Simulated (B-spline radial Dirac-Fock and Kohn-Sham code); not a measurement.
Dipole and non-dipole photoemission parameters of Sg³⁺ 4p3/2

System: seaborgium as Sg³⁺ in the configuration 1s2 2s2 2p6 3s2 3p6 3d10 4s2 4p6 4d10 4f14 5s2 5p6 5d10 5f14 6s2 6p6 6d3 (predicted ground configuration); threshold 1694.5 eV (orbital energy of the model). Model: Dirac-Hartree-Slater photoionisation with a Latter tail; cross sections with all multipoles, angular parameters from the dipole term and its interference with E2. Program: an atomic code on a B-spline grid.

```csv
hν (eV),σ (kb),β,γ,δ
2000,89.3,0.235,0.133,0.175
2984.4,51.6,0.992,0.436,0.031
3030,50.5,1.009,0.431,0.028
4320,28.4,1.317,0.222,-0.004
6090,15.5,1.506,0.009,-0.001
7880,?,?,?,?
8047.8,9.04,1.611,-0.057,0.012
8090,8.95,1.613,-0.057,0.013
9800,6.03,1.667,-0.017,0.024
10400,5.32,1.682,0.011,0.027
12000,3.92,1.713,0.105,0.036
12200,3.79,1.716,0.118,0.037
13500,3.04,1.734,0.214,0.042
```

**Question.** Give the values at 7880 eV.

**Answer.** σ = 9.43 kb, β = 1.604, γ = -0.057, δ = 0.011.

Values without a named source are computed, but for edge energies of neutral atoms, which are taken from tables.
